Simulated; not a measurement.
Reading a saddle point

A first-order saddle point of BSiH$_{5}$OF$_{2}$, singlet, PBE0-D4/def2-TZVP, with one imaginary mode of 1347i cm⁻¹:

| atom | x (Å) | y (Å) | z (Å) |
| --- | --- | --- | --- |
| B1 | -0.4245 | -0.8777 | 0.2627 |
| Si2 | 0.9735 | 0.6808 | -0.6573 |
| F3 | -1.2875 | -1.2357 | -0.7119 |
| F4 | 0.3880 | -1.8169 | 0.7615 |
| H5 | -0.3901 | 0.5425 | 0.6970 |
| O6 | -1.1478 | -0.0944 | 1.3825 |
| H7 | 0.3836 | 1.8809 | -1.3138 |
| H8 | 2.1303 | 1.0997 | 0.1766 |
| H9 | 1.4356 | -0.2576 | -1.7115 |
| H10 | -2.0609 | 0.0784 | 1.1141 |

Program: an electronic-structure code. Basis: def2-TZVPP and def2-QZVPP. Cores are frozen in the correlated methods. Extrapolation: Hartree–Fock as exp(−7.88 √X), correlation as X^−2.97.

**Question.** Which contacts change along the imaginary mode, and what lies on either side? (Judge from chemistry; the calculation decides.)

**Answer.** Computed: The step is BSiH₃F₂ ([F][B]([F])[SiH3]) + H₂O → BHOF₂ ([OH][B]([F])[F]) + SiH₄, with the molecules in contact on both sides. Shortening one way: B1–O6, Si2–H5; lengthening the same way: B1–Si2, H5–O6.
| pair | one side (Å) | saddle (Å) | other side (Å) |
| --- | --- | --- | --- |
| B1–O6 | 1.89 | 1.55 | 1.34 |
| Si2–H5 | 3.67 | 1.93 | 1.49 |
| B1–Si2 | 2.04 | 2.29 | 3.71 |
| H5–O6 | 0.97 | 1.20 | 3.17 |

**Question.** Which side is lower, and how far does the saddle lie above each? (An estimate is asked for; the value comes from the calculation.)

**Answer.** Computed: The side with B1–O6, Si2–H5 short is lower by 1.373 eV; the saddle lies 2.667 eV above it and 1.294 eV above the other (CCSD(T) at an estimated basis limit (MP2 extrapolated from triple and quadruple zeta, plus CCSD(T) − MP2 in triple zeta); electronic energies).

No T1 diagnostic of these runs exceeds 0.013.

Labels in which every atom is bracketed show which atoms are joined, not bond orders.

For scale, one of the runs: CCSD(T)/def2-TZVPP, 236 basis functions, launched by `dft run in.yaml --threads 4 --pin off --events-out ev --progress --plain --max-ram 9574MiB`. Hardware: 4 CPU threads of an Arm Neoverse V2, shared host. Wall time 2.2 min; peak host memory 4.6 GiB.
